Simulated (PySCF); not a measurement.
Choosing a molecule for a target property.

Species are written as SMILES; each is one conformer at its optimised geometry, gas phase, non-relativistic unless stated; the electronic structure was computed with PySCF and density fitting.

Dipoles, sizes and rotational constants follow the conformer. The torsions of the flexible species, by atom-mapped SMILES:
- `[Cl:1][CH:2]([Cl:3])[C:4]1=[CH:5][CH:6]=[CH:7][SiH2:8]1`: Cl1–C2–C4–C5 122°
- `[F:1][CH2:2][CH:3]=[C:4]([F:5])[F:6]`: F1–C2–C3–C4 113°
- `[F:1][c:2]1[cH:3][cH:4][cH:5][c:6](/[CH:7]=[N:8]/[SiH3:9])[cH:10]1`: C5–C6–C7–N8 0°
- `[F:1]/[CH:2]=[CH:3]\[CH:4]([F:5])[F:6]`: C2–C3–C4–F5 -121°
- `[CH3:1][C:2](=[O:3])[O:4][CH2:5][CH:6]([CH3:7])[CH3:8]`: C1–C2–O4–C5 -178°, C2–O4–C5–C6 85°, O4–C5–C6–C7 58°
- `[CH3:1][C:2](=[O:3])[O:4][C:5]([CH3:6])([CH3:7])[CH3:8]`: C1–C2–O4–C5 -179°, C2–O4–C5–C6 180°

The conformers of `CCCC1OCCO1` aren't listed.

Question: Wanted: smallest rotational constant between 1.3 GHz and 1.8 GHz (PBE0-D3(BJ)/def2-SVP) and lowest triplet excitation (Tamm–Dancoff) above 3 eV (TDA CAM-B3LYP/def2-SVPD), at PBE0-D3(BJ)/def2-SVP geometries. Which candidate meets both?
A. `F/C=C\C(F)F`
B. `Fc1cccc(/C=N/[SiH3])c1`
C. `FC(F)=CCF`
D. `ClC(C1=CC=C[SiH2]1)Cl`
E. `CC(=O)OCC(C)C`

Answer: C. Computed values:
```csv
species,smallest rotational constant,lowest triplet excitation (Tamm–Dancoff)
Fc1cccc(/C=N/[SiH3])c1,0.419 GHz,3.38 eV
ClC(C1=CC=C[SiH2]1)Cl,0.719 GHz,2.61 eV
CC(=O)OCC(C)C,1.010 GHz,5.44 eV
FC(F)=CCF,1.662 GHz,4.52 eV
F/C=C\C(F)F,1.921 GHz,4.37 eV
```

Question: Wanted: vertical ionisation energy below 10.2 eV (ΔSCF CAM-B3LYP/def2-SVPD) and electronic spatial extent ⟨r²⟩ about the centre of nuclear charge above 2000 bohr² (CAM-B3LYP/def2-SVPD), at PBE0-D3(BJ)/def2-SVP geometries. Which candidate meets both?
A. `CC(=O)OCC(C)C`
B. `FCC=C(F)F`
C. `CC(=O)OC(C)(C)C`
D. `ClC(Cl)C1=CC=C[SiH2]1`
E. `Fc1cccc(/C=N/[SiH3])c1`
F. `F/C=C\C(F)F`

Answer: E. Computed values:
```csv
species,vertical ionisation energy,electronic spatial extent ⟨r²⟩ about the centre of nuclear charge
ClC(Cl)C1=CC=C[SiH2]1,8.94 eV,1681 bohr²
Fc1cccc(/C=N/[SiH3])c1,9.15 eV,2475 bohr²
CC(=O)OC(C)(C)C,10.02 eV,1071 bohr²
CC(=O)OCC(C)C,10.36 eV,1258 bohr²
FCC=C(F)F,10.55 eV,640 bohr²
F/C=C\C(F)F,10.97 eV,597 bohr²
```

Question: Wanted: lowest singlet excitation above 7 eV (TDDFT CAM-B3LYP/def2-SVPD) and dipole moment below 1.9 D (CAM-B3LYP/def2-SVPD), at PBE0-D3(BJ)/def2-SVP geometries. Which candidate meets both?
A. `CC(=O)OC(C)(C)C`
B. `FCC=C(F)F`
C. `CC(C)COC(=O)C`
D. `ClC(Cl)C1=CC=C[SiH2]1`
E. `c1(/C=N/[SiH3])cc(F)ccc1`

Answer: B. Computed values:
```
                 species  lowest singlet excitation  dipole moment
c1(/C=N/[SiH3])cc(F)ccc1                    3.89 eV         0.30 D
   ClC(Cl)C1=CC=C[SiH2]1                    4.36 eV         2.67 D
         CC(=O)OC(C)(C)C                    5.83 eV         1.98 D
           CC(C)COC(=O)C                    5.96 eV         1.83 D
               FCC=C(F)F                    7.32 eV         1.59 D
```

Question: Wanted: static isotropic polarisability above 120 au (CAM-B3LYP/def2-SVPD) and HOMO energy above -9.3 eV (CAM-B3LYP/def2-SVPD), at PBE0-D3(BJ)/def2-SVP geometries. Which candidate meets both?
A. `CCCC1OCCO1`
B. `Fc1cccc(/C=N/[SiH3])c1`
C. `ClC(Cl)C1=CC=C[SiH2]1`
D. `C(F)C=C(F)F`

Answer: B. Computed values:
```csv
species,static isotropic polarisability,HOMO energy
C(F)C=C(F)F,40.6 au,-9.43 eV
CCCC1OCCO1,79.8 au,-9.09 eV
ClC(Cl)C1=CC=C[SiH2]1,111.0 au,-8.36 eV
Fc1cccc(/C=N/[SiH3])c1,122.5 au,-8.55 eV
```

Wall times with 9 to 20 atoms in the input: PBE0-D3(BJ)/def2-SVP geometry optimisation (5 runs), 56 s to 3.1 min each; TDDFT CAM-B3LYP/def2-SVPD (7 runs), 59 s to 7.2 min each. They ran on one thread of various Arm Neoverse and Intel Xeon processors (where recorded). The times give a sense of scale, and aren't a controlled comparison. Some hosts were shared with other jobs, which can slow a run.
